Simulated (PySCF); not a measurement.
Ground-state electric properties of a mixed set of molecules.

All values: B3LYP/def2-SVPD (PySCF) at GFN2-xTB geometries, gas phase, one conformer each. Core orbitals are frozen in the response; Δα² is half the sum of the squared differences of the principal polarisabilities.

Task: Rank by HOMO–LUMO gap, highest first.
A. `N#CC[SiH]([SiH3])[SiH3]`
B. `C=C[Si@@H](OC)[SiH2]Cl`
C. `C([SiH2]N[SiH2]OC)#N`
D. `COCP(C)(C)=S`
E. `C#CC(C)(C)F`
F. `CCN/N=C\C(F)(F)F`

Result: E (8.05 eV), A (7.28 eV), C (6.66 eV), B (6.29 eV), D (6.16 eV), F (5.76 eV).

Task: Rank by HOMO energy, highest first.
A. `C=C[Si@@H](OC)[SiH2]Cl`
B. `COCP(C)(C)=S`
C. `N#CC[SiH]([SiH3])[SiH3]`
D. `C#CC(F)(C)C`
E. `CCN/N=C\C(F)(F)F`
F. `CO[SiH2]N[SiH2]C#N`

Result: B (-6.12 eV), E (-6.68 eV), A (-7.50 eV), F (-7.68 eV), D (-7.90 eV), C (-8.35 eV).

All values together:

```
                 SMILES     formula  μ (D)  HOMO (eV)  LUMO (eV)  α (Å³)  Δα (Å³)  electrons  α per electron (Å³)
N#CC[SiH]([SiH3])[SiH3]    C2H9NSi3   3.79      -8.35      -1.07   17.02     2.94         70                0.243
       CCN/N=C\C(F)(F)F    C4H7F3N2   2.79      -6.68      -0.92   10.94     6.18         72                0.152
            C#CC(C)(C)F       C5H7F   1.98      -7.90       0.15    8.89     3.24         46                0.193
     CO[SiH2]N[SiH2]C#N  C2H8N2OSi2   4.68      -7.68      -1.02   13.16     4.96         70                0.188
           COCP(C)(C)=S    C4H11OPS   4.87      -6.12       0.04   15.44     3.78         74                0.209
 C=C[Si@@H](OC)[SiH2]Cl  C3H9ClOSi2   2.78      -7.50      -1.22   16.07     4.23         80                0.201
```

Conformers: `[N:1]#[C:2][CH2:3][SiH:4]([SiH3:5])[SiH3:6]` with C2–C3–Si4–Si5 -65°; `[CH3:1][CH2:2][NH:3]/[N:4]=[CH:5]\[C:6]([F:7])([F:8])[F:9]` with C1–C2–N3–N4 -103°, C2–N3–N4–C5 172°; `[CH3:1][O:2][SiH2:3][NH:4][SiH2:5][C:6]#[N:7]` with C1–O2–Si3–N4 180°, O2–Si3–N4–Si5 -179°, Si3–N4–Si5–C6 180°; `[CH3:1][O:2][CH2:3][P:4]([CH3:5])([CH3:6])=[S:7]` with C1–O2–C3–P4 180°, O2–C3–P4–C5 54°; `[CH2:1]=[CH:2][Si@@H:3]([O:4][CH3:5])[SiH2:6][Cl:7]` with C1–C2–Si3–O4 -17°, C2–Si3–O4–C5 -62°, C2–Si3–Si6–Cl7 64°.

Task: How closely does the mean polarisability follow the number of electrons in this set?

Result: The correlation coefficient is 0.75; α per electron runs from 0.152 to 0.243 Å³.

Time and hardware: 6 timed runs behind this (TDDFT B3LYP/def2-SVPD; inputs of 13 to 18 atoms) took 32 s to 1.8 min of wall time each (median 75 s), on one thread of various Arm Neoverse and Intel Xeon processors (where recorded). Some hosts were shared, so the times are rough.
